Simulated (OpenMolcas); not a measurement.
Rh4+: ligand-field states by method

Rh4+ with 4 ligands (hydrogen cyanide (N-bound)) in square-planar coordination (D4h) at 1.85 Å. Ligand basis ANO-RCC-VDZP.

```
Program             : OpenMolcas 26.06
Basis               : ANO-RCC-VDZP [6s5p3d1f]
Scalar Hamiltonian  : DKH2, point nucleus
Active space        : 5 electrons in 5 orbitals (4d)
State averaging     : 2S+1 = 6 even, 1 root; 2S+1 = 4 even, 24 roots; 2S+1 = 2 even, 75 roots
Spin-orbit coupling : RASSI with atomic mean-field integrals over the reference wave functions
```

I. CASSCF
II. SS-CASPT2, IPEA 0.25 Eh, imaginary shift 0.1 Eh (closed shells correlated: 4s 4p and the ligand valence shells)

Spin-free states (labels of D4, the rotations of D4h) in cm-1, each column counted from its own energy of the first state listed:

| State | Degeneracy | I | II |
| --- | --- | --- | --- |
| 2S+1 = 4 | 1 | 0 | 0 |
| 4E | 2 | 100 | -60 |
| 2S+1 = 4 | 1 | 4242 | -3410 |
| 2S+1 = 2 | 1 | 9160 | 3720 |
| 2E | 2 | 9810 | 5470 |
| 2S+1 = 2 | 1 | 9842 | 5380 |
| 2S+1 = 2 | 1 | 10585 | 11480 |
| 2E | 2 | 11190 | 5460 |
| 2S+1 = 2 | 1 | 11506 | 4340 |
| 2S+1 = 2 | 1 | 13095 | 1130 |
| 2E | 2 | 13539 | -360 |
| 2S+1 = 2 | 1 | 13663 | 960 |
| 2E | 2 | 16756 | 6420 |
| 2S+1 = 2 | 1 | 16999 | 3810 |
| 2S+1 = 2 | 1 | 19109 | -580 |
| 2S+1 = 2 | 1 | 24751 | 10500 |
| 2S+1 = 2 | 1 | 26885 | 6240 |
| 2S+1 = 6 | 1 | 28051 | 35440 |
| 2E | 2 | 28795 | 13290 |
| 2S+1 = 4 | 1 | 45809 | 44250 |

II puts a state of multiplicity 4 lowest, 3400 cm-1 below that state.

From I to II, I's first state of another spin (2S+1 = 2) moves from 9160 to 3720 cm-1, by about -5400 cm-1. In II another state of that kind comes below it.

χT at 300 K: I 2.51, II 2.03 cm3 K/mol.

Over all roots computed the reference weight is 0.57 to 0.64 in II; the roots of lowest weight are the least certain, and an intruder state may touch them. The least metal-like active orbital is 67 % on the metal (Löwdin) and no ligand orbital is active, so the numbers are rough, and ground spin, moment and any spin crossover can be artefacts of this space; highly charged d ions in such sites are as a rule low spin. Ligand-to-metal charge-transfer states are missing. With no ligand orbital active B as a rule stays too high, so bands that hang on it stand too high and its fall with covalency is understated. No π* orbital is active, which lowers the field, and the bond length is a model value, so 10Dq can be off either way by tens of per cent, and charge-transfer states below the high d-d states are missing. Spin-orbit coupling mixes the spin-free states strongly: the lowest level takes only 61 % from its leading state, 4E, which lies 100 cm-1 above the lowest spin-free state (holds for I). Without dynamic correlation the repulsion within the d shell is too large (B by tens of per cent), so at a given field states of lower spin stand too high (holds for I). With metal d orbitals alone the field can be off either way by tens of per cent (holds for I). No measured value stands beside these numbers; the geometry is a model, was not optimised and need not be the one that this ion takes.

A state without a sure symmetry label is named by its multiplicity alone.

Of two timed runs behind this (inputs of 13 atoms), the shorter needed 92 s of wall time and the longer 8.5 min, on one thread of Arm Neoverse V1. Launch command: `OMP_NUM_THREADS=1 MOLCAS_MEM=2457 MOLCAS_PROJECT=a pymolcas a.inp > a.log`. The hosts were shared with other jobs, which can slow a run.
